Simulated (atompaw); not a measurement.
# Scattering properties, PAW (atompaw) potential for uranium

* Element: uranium
* Generator: atompaw 4.2.0.5
* Type: PAW
* Functional: LDA (PW92)
* Relativity: scalar-relativistic
* Frozen core: [Xe] 4f14
* Valence charge: 24
* Reference configuration: 5d10 5f3 6s2 6p6 6d1.5 7s1.5 7p0
* Partial waves: 6s (bound): rc 1.70 bohr; 7s (bound): rc 2.04 bohr; 6p (bound): rc 1.94 bohr; 7p (bound, empty): rc 2.98 bohr; 5d (bound): rc 1.70 bohr; 6d (bound): rc 1.54 bohr; 5f (bound): rc 1.20 bohr; 5f channel at 4.1 Ry: rc 1.20 bohr
* Local potential: ultrasoft scheme with l = 4 at 0.5 Ry, radius 2.88 bohr
* Core correction: smooth core density matched at 1.94 bohr
* Augmentation charge: gaussian compensation charge, radius 2.68 bohr; PAW radius 2.98 bohr; waves and projectors: custom polynom vanderbiltortho

The phase is arctan(r·u′/u) with u = r·R(r), unwrapped; energies in Ry, scanned from -9 to 5 Ry. A pole is an energy at which the radial function vanishes at the test radius. The pseudo phase is shifted by a multiple of π to meet the all-electron one at the reference energy, and phase errors are pseudo minus all-electron; the curves can meet again beyond the range given. Levels narrower than the energy grid can be missing from the lists of poles.

Task: For each channel, where are the poles, and over which energies does the pseudopotential scatter like the atom?

Result:

| channel | radius (bohr) | reference energy (Ry) | poles, all-electron | poles, pseudo | unbroken range about the reference energy with phases within 0.05 rad | phase error 1 Ry above the reference energy (rad) |
| --- | --- | --- | --- | --- | --- | --- |
| s | 2.98 | -0.31 | -3.44, 2.62 | -3.44, 1.94, 4.03 | below 1.8 | -0.018 |
| p | 2.98 | -0.09 | -1.42, 4.45 | -1.43, 1.55 | below 0.6 | -0.415 |
| d | 2.98 | -0.16 | -7.26, 0.95 | -7.26, 0.93 | below 2.6 | -0.004 |
| f | 2.98 | -0.23 | -0.10, 4.06 | -0.10, 4.06 | below 1.6 | -0.008 |

Phases in the p channel:

| E (Ry) | all-electron | pseudo |
| --- | --- | --- |
| -9.00 | 1.453 | 1.451 |
| -8.76 | 1.452 | 1.449 |
| -8.52 | 1.450 | 1.447 |
| -8.28 | 1.448 | 1.445 |
| -8.04 | 1.446 | 1.443 |
| -7.80 | 1.443 | 1.440 |
| -7.56 | 1.441 | 1.438 |
| -7.32 | 1.438 | 1.435 |
| -7.08 | 1.436 | 1.433 |
| -6.84 | 1.433 | 1.430 |
| -6.60 | 1.430 | 1.427 |
| -6.36 | 1.427 | 1.423 |
| -6.12 | 1.423 | 1.419 |
| -5.88 | 1.420 | 1.416 |
| -5.64 | 1.416 | 1.411 |
| -5.40 | 1.411 | 1.407 |
| -5.16 | 1.407 | 1.402 |
| -4.92 | 1.401 | 1.397 |
| -4.68 | 1.395 | 1.390 |
| -4.44 | 1.389 | 1.383 |
| -4.20 | 1.381 | 1.376 |
| -3.96 | 1.373 | 1.367 |
| -3.72 | 1.362 | 1.356 |
| -3.48 | 1.350 | 1.343 |
| -3.24 | 1.334 | 1.327 |
| -3.00 | 1.313 | 1.306 |
| -2.76 | 1.284 | 1.276 |
| -2.52 | 1.237 | 1.228 |
| -2.28 | 1.146 | 1.135 |
| -2.04 | 0.860 | 0.843 |
| -1.80 | -0.762 | -0.767 |
| -1.56 | -1.469 | -1.470 |
| -1.32 | -1.619 | -1.621 |
| -1.08 | -1.690 | -1.692 |
| -0.84 | -1.737 | -1.740 |
| -0.60 | -1.778 | -1.780 |
| -0.36 | -1.818 | -1.819 |
| -0.12 | -1.864 | -1.864 |
| 0.12 | -1.919 | -1.920 |
| 0.36 | -1.994 | -2.003 |
| 0.60 | -2.102 | -2.150 |
| 0.84 | -2.279 | -2.522 |
| 1.08 | -2.592 | -3.667 |
| 1.32 | -3.124 | -4.463 |
| 1.56 | -3.704 | -4.723 |
| 1.80 | -4.075 | -4.866 |
| 2.04 | -4.280 | -4.983 |
| 2.28 | -4.402 | -5.106 |
| 2.52 | -4.481 | -5.264 |
| 2.76 | -4.537 | -5.494 |
| 3.00 | -4.578 | -5.843 |
| 3.24 | -4.611 | -6.309 |
| 3.48 | -4.638 | -6.750 |
| 3.72 | -4.660 | -7.056 |
| 3.96 | -4.679 | -7.249 |
| 4.20 | -4.696 | -7.375 |
| 4.44 | -4.712 | -7.461 |
| 4.68 | -4.727 | -7.524 |
| 4.92 | -4.741 | -7.571 |

Cost: the atompaw run behind this took 27 s (wall time) on one thread of Intel Xeon Platinum 8259CL. The command was `atompaw < U.input > U.log`. The host was shared with other jobs.
